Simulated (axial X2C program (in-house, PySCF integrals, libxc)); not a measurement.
The numbers below are computed, except where a source is named.
## LvF⁻: input and output

Program: an in-house all-electron X2C program for linear molecules (integrals from PySCF).

Input:
```json
{"zs": [116, 9], "q": -1, "bas": ["dyall-acv3z", "dyall-av3z"], "levels": ["PBE0", "HF", "r2SCAN"], "cc": true, "r0": 2.39, "thr": -1.0, "nmax": 90, "npts": 10, "nst": 2, "ntry": 6}
```
```bash
python so2c_b.py task.json out
```

Keys: zs atomic numbers; q charge; bas basis sets; levels methods; cc coupled cluster on or off; r0 starting distance in Å; thr threshold in hartree for freezing inner shells (an s shell follows its p shell); nmax most natural virtual spinors; npts points on the curve; nst determinants followed; ntry starts of the search. HF also brings MP2.

Output of the PBE0 step, spin-free, at R = 2.392 Å for the state M_S = 0, Λ = 0. It starts from the PBE0 orbitals of the search at 2.390 Å.

```
spin-free X2C-1e  PBE0
basis functions 252  fitting functions 1240  grid points 5083
iter        total energy     max residual
   1     -51897.262784287     5.16e-01
   2     -51897.263894896     2.61e-04
   3     -51897.263894918     1.67e-04
   4     -51897.263895304     8.65e-05
   5     -51897.263895442     2.34e-05
   6     -51897.263895457     2.04e-06
   7     -51897.263895457     4.57e-07
converged
one-electron -69976.61927548  Coulomb 18632.62388664  exact exchange -191.63970605  xc functional -592.59076051  nuclear repulsion 230.96195995
```
Energies are in hartree; totals compare only within one Hamiltonian and basis.

Time and hardware: the run behind this (2 atoms in its input) took 7.2 s of wall time on one thread of Arm Neoverse V1. The host was shared with other jobs.
